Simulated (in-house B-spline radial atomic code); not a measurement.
Successive ionisation energies of curium; each step leads to the configuration of the next row (after the last: [Ne] 3s2 3p1). Dirac energy differences include first-order Breit, QED and recoil terms. NIST's values go from ground level to ground level; the uncertainty of those that are theory runs from under 0.1 % in few-electron ions to several per cent in heavy many-electron ones. Computed with an all-electron radial atomic-structure program (B-spline basis): Dirac-Hartree-Fock, average of the configuration, finite nuclei.

| ion | configuration | ionisation energy (eV) | tabulated value (eV) | tabulated kind | computed minus tabulated (eV) | highest orbital | largest mean radius (bohr) |
| --- | --- | --- | --- | --- | --- | --- | --- |
| Cm71+ | [Ar] 3d7 | 8913.8 | 8820 | tabulated theory | 94 | 3d5/2 | 0.14198 |
| Cm72+ | [Ar] 3d6 | 9101.1 | 9000 | tabulated theory | 101 | 3d5/2 | 0.14136 |
| Cm73+ | [Ar] 3d5 | 9289.9 | 9180 | tabulated theory | 110 | 3d5/2 | 0.14074 |
| Cm74+ | [Ar] 3d4 | 9480.4 | 9630 | tabulated theory | -150 | 3d5/2 | 0.14013 |
| Cm75+ | [Ar] 3d3 | ? | ? | tabulated theory | ? | ? | ? |
| Cm76+ | [Ar] 3d2 | 9866.1 | 10020 | tabulated theory | -154 | 3d5/2 | 0.13891 |
| Cm77+ | [Ar] 3d1 | 10061.4 | 10220 | tabulated theory | -159 | 3d5/2 | 0.13831 |
| Cm78+ | [Ne] 3s2 3p6 | ? | ? | tabulated theory | ? | ? | ? |
| Cm79+ | [Ne] 3s2 3p5 | 11354.1 | 10920 | tabulated theory | 434 | 3p3/2 | 0.13712 |
| Cm80+ | [Ne] 3s2 3p4 | 11531.5 | 11100 | tabulated theory | 431 | 3p3/2 | 0.13657 |
| Cm81+ | [Ne] 3s2 3p3 | ? | ? | tabulated theory | ? | ? | ? |
| Cm82+ | [Ne] 3s2 3p2 | 11889.2 | 12740 | tabulated theory | -851 | 3p3/2 | 0.13549 |

(1) Fill in the row of Cm75+.

(2) Fill in the row of Cm78+.

(3) Fill in the row of Cm81+.

Where a p, d or f electron is removed, the computed value is a mean over both j, so it misses the tabulated one by a part of the spin-orbit splitting; averaging over terms and missing correlation add to the gap, relatively most at low charge.

Answers

(1) ionisation energy (eV): 9672.4; tabulated value (eV): 9820; computed minus tabulated (eV): -148; highest orbital: 3d5/2; largest mean radius (bohr): 0.13952.

(2) ionisation energy (eV): 11177.8; tabulated value (eV): 10760; computed minus tabulated (eV): 418; highest orbital: 3p3/2; largest mean radius (bohr): 0.13771.

(3) ionisation energy (eV): 11709.8; tabulated value (eV): 11270; computed minus tabulated (eV): 440; highest orbital: 3p3/2; largest mean radius (bohr): 0.13603.

Timing: 13 timed runs behind this took 0.34 to 0.69 s of wall time each (median 0.49 s), on one thread (processor not recorded).
